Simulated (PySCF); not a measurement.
Choosing a molecule for a target property.

All species are isolated and taken at one optimised geometry, non-relativistic unless stated; the electronic structure was computed with PySCF and density fitting.

The conformers computed, where there is a choice (atom-mapped SMILES and torsion angles):
- `[CH3:1][Si:2]([CH3:3])([CH2:4][F:5])[O:6][SiH3:7]`: C1–Si2–C4–F5 177°, C1–Si2–O6–Si7 177°
- `[CH2:1]=[C:2]([CH3:3])[SiH:4]1[NH:5][SiH2:6][NH:7]1`: C1–C2–Si4–N5 -130°
- `[O:1]=[C:2]([Cl:3])[C:4](=[O:5])[Cl:6]`: O1–C2–C4–O5 180°
- `[CH3:1][CH2:2][N:3]([CH3:4])[NH:5][SiH3:6]`: C1–C2–N3–C4 173°, C2–N3–N5–Si6 -70°
- `[CH3:1][CH:2]([CH3:3])[SiH2:4][O:5][SiH2:6][F:7]`: C1–C2–Si4–O5 -179°, C2–Si4–O5–Si6 -11°, Si4–O5–Si6–F7 -30°
- `[CH3:1][CH2:2][P@@:3]1(=[S:4])[CH:5]=[C:6]1[O:7][CH3:8]`: C1–C2–P3–S4 54°, C5–C6–O7–C8 180°
- `[CH3:1][NH:2][NH:3][SiH:4]([CH3:5])[CH3:6]`: C1–N2–N3–Si4 -65°, N2–N3–Si4–C5 -49°

The conformers of `C[Si@@H]1[SiH2]CC[C@H]1Cl` aren't listed.

Task: Wanted: dipole moment between 0.2 D and 0.4 D (CAM-B3LYP/def2-SVPD) and electronic spatial extent ⟨r²⟩ about the centre of nuclear charge below 1480 bohr² (CAM-B3LYP/def2-SVPD), at GFN2-xTB geometries. Which candidate meets both?
A. `C[Si](C)(CF)O[SiH3]`
B. `CC(C)[SiH2]O[SiH2]F`
C. `O=C(Cl)C(=O)Cl`
D. `C=C(C)[SiH]1N[SiH2]N1`
E. `CCN(C)N[SiH3]`
F. `CC[P@@]1(=S)C=C1OC`
G. `N(N[SiH](C)C)C`

Result: D. Computed values:
| species | dipole moment | electronic spatial extent ⟨r²⟩ about the centre of nuclear charge |
| --- | --- | --- |
| O=C(Cl)C(=O)Cl | 0.00 D | 855 bohr² |
| C=C(C)[SiH]1N[SiH2]N1 | 0.31 D | 1226 bohr² |
| CCN(C)N[SiH3] | 0.53 D | 891 bohr² |
| N(N[SiH](C)C)C | 0.79 D | 953 bohr² |
| CC(C)[SiH2]O[SiH2]F | 1.14 D | 1491 bohr² |
| C[Si](C)(CF)O[SiH3] | 1.72 D | 1377 bohr² |
| CC[P@@]1(=S)C=C1OC | 4.41 D | 1465 bohr² |

Task: Wanted: HOMO–LUMO gap below 8 eV (CAM-B3LYP/def2-SVPD) and lowest singlet excitation below 5.7 eV (TDDFT CAM-B3LYP/def2-SVPD), at GFN2-xTB geometries. Which candidate meets both?
A. `CC[P@@]1(=S)C=C1OC`
B. `CCN(C)N[SiH3]`
C. `C[Si@@H]1[SiH2]CC[C@H]1Cl`
D. `C[Si](C)(CF)O[SiH3]`
E. `O=C(Cl)C(=O)Cl`
F. `C=C(C)[SiH]1N[SiH2]N1`
G. `CC(C)[SiH2]O[SiH2]F`

Result: E. Computed values:
```csv
species,HOMO–LUMO gap,lowest singlet excitation
O=C(Cl)C(=O)Cl,7.89 eV,3.56 eV
CC[P@@]1(=S)C=C1OC,8.41 eV,5.30 eV
C=C(C)[SiH]1N[SiH2]N1,8.78 eV,5.52 eV
CCN(C)N[SiH3],8.89 eV,5.93 eV
C[Si@@H]1[SiH2]CC[C@H]1Cl,9.61 eV,6.34 eV
C[Si](C)(CF)O[SiH3],10.17 eV,7.24 eV
CC(C)[SiH2]O[SiH2]F,10.50 eV,7.38 eV
```

Task: Wanted: smallest rotational constant between 0.95 GHz and 1 GHz (GFN2-xTB) and static isotropic polarisability above 70 au (CAM-B3LYP/def2-SVPD), at GFN2-xTB geometries. Which candidate meets both?
A. `O=C(Cl)C(=O)Cl`
B. `C[Si](C)(CF)O[SiH3]`
C. `C=C(C)[SiH]1N[SiH2]N1`
D. `CCN(C)N[SiH3]`
E. `CC(C)[SiH2]O[SiH2]F`
F. `CC[P@@]1(=S)C=C1OC`

Result: B. Computed values:
| species | smallest rotational constant | static isotropic polarisability |
| --- | --- | --- |
| CC(C)[SiH2]O[SiH2]F | 0.809 GHz | 87.8 au |
| CC[P@@]1(=S)C=C1OC | 0.922 GHz | 109.0 au |
| C[Si](C)(CF)O[SiH3] | 0.975 GHz | 89.9 au |
| C=C(C)[SiH]1N[SiH2]N1 | 1.055 GHz | 97.5 au |
| O=C(Cl)C(=O)Cl | 1.182 GHz | 57.5 au |
| CCN(C)N[SiH3] | 1.523 GHz | 80.9 au |

Task: Wanted: HOMO energy above -8 eV (CAM-B3LYP/def2-SVPD) and lowest triplet excitation (Tamm–Dancoff) below 5.7 eV (TDA CAM-B3LYP/def2-SVPD), at GFN2-xTB geometries. Which candidate meets both?
A. `O=C(Cl)C(=O)Cl`
B. `C[Si](C)(CF)O[SiH3]`
C. `C[Si@@H]1[SiH2]CC[C@H]1Cl`
D. `C=C(C)[SiH]1N[SiH2]N1`
E. `CNN[SiH](C)C`

Result: E. Computed values:
```csv
species,HOMO energy,lowest triplet excitation (Tamm–Dancoff)
O=C(Cl)C(=O)Cl,-10.48 eV,3.06 eV
C[Si](C)(CF)O[SiH3],-9.29 eV,6.91 eV
C[Si@@H]1[SiH2]CC[C@H]1Cl,-8.78 eV,5.76 eV
C=C(C)[SiH]1N[SiH2]N1,-8.33 eV,4.27 eV
CNN[SiH](C)C,-7.62 eV,5.65 eV
```

Timing: 8 timed runs behind this (TDDFT CAM-B3LYP/def2-SVPD; inputs of 6 to 18 atoms) needed 11 s to 2.1 min of wall time each (median 81 s), on one thread of various AMD EPYC, Arm Neoverse and Intel Xeon processors (where recorded). Some hosts were shared with other jobs, which can slow a run.
